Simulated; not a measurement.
All-electron atom: Si4+ in [Ne]. All-electron calculation, non-relativistic Kohn-Sham, TASK exchange with Perdew-Wang LDA correlation, spin-unpolarised, spherical densities, point nucleus; meta-GGA in the generalised Kohn-Sham scheme. Program: a radial shooting solver on a logarithmic mesh with Libxc functionals.

Normalised radial functions P(r) = r R(r), r in bohr:

```
   r/bohr * 1s, o 2s, + 2p (the largest magnitude, 2.69, reaches the edge; | marks zero, & curves that meet)
 0.003585                             +o *
 0.003977                             +o  *
 0.004378                             +o  *
 0.004858                             +o   *
 0.005348                             +o   *
 0.005934                             +o    *
 0.006531                             + o   *
 0.007247                             + o    *
 0.007978                             + o    *
 0.008852                             + o     *
 0.009744                             + o      *
  0.01081                             +  o     *
   0.0119                             +  o      *
  0.01321                             +  o       *
  0.01454                             +  o        *
  0.01613                             +  o         *
  0.01775                             +   o         *
   0.0197                             +   o          *
  0.02169                             +   o           *
  0.02406                             +    o           *
  0.02649                             |+   o             *
  0.02939                             |+   o              *
  0.03235                             |+   o               *
   0.0359                             |+    o               *
  0.03951                             |+    o                *
  0.04384                             |+    o                 *
  0.04826                             |+    o                  *
  0.05355                             | +   o                   *
  0.05895                             | +   o                   *
  0.06541                             | +   o                    *
    0.072                             |  +  o                    *
  0.07989                             |  +  o                    *
  0.08794                             |   +o                     *
  0.09758                             |   +o                    *
   0.1074                             |   o+                   *
   0.1192                             |  o  +                 *
   0.1312                             | o   +               *
   0.1456                             |o     +            *
   0.1602                            o|       +         *
   0.1778                           o |        +      *
   0.1957                         o   |         +   *
   0.2172                       o     |         + *
    0.239                      o      |         *+
   0.2652                    o        |       *   +
    0.292                   o         |     *     +
    0.324                 o           |   *        +
   0.3566                o            |  *         +
   0.3957                o            | *          +
   0.4356               o             |*           +
   0.4833               o             |*           +
    0.532                o            |*          +
   0.5903                o            *          +
   0.6498                 o           *         +
    0.721                   o         *        +
   0.7936                    o        *       +
   0.8806                      o      *      +
   0.9694                       o     *     +
    1.076                        o    *   +
    1.184                          o  *  +
    1.314                           o * +
    1.446                           o * +
    1.605                            o*+
    1.766                            o*+
     1.96                             &
```

1s: eigenvalue -1848.6 eV, 0 radial nodes, <r> = 0.112 bohr, 90 % of the charge inside 0.200 bohr. 2s: eigenvalue -196.64 eV, 1 radial node at r = 0.153 bohr, <r> = 0.566 bohr, 90 % of the charge inside 0.889 bohr. 2p: eigenvalue -151.60 eV, 0 radial nodes, <r> = 0.529 bohr, 90 % of the charge inside 0.883 bohr.

Timing: the calculation behind this needed 0.06 s of wall time on one thread (processor not recorded).
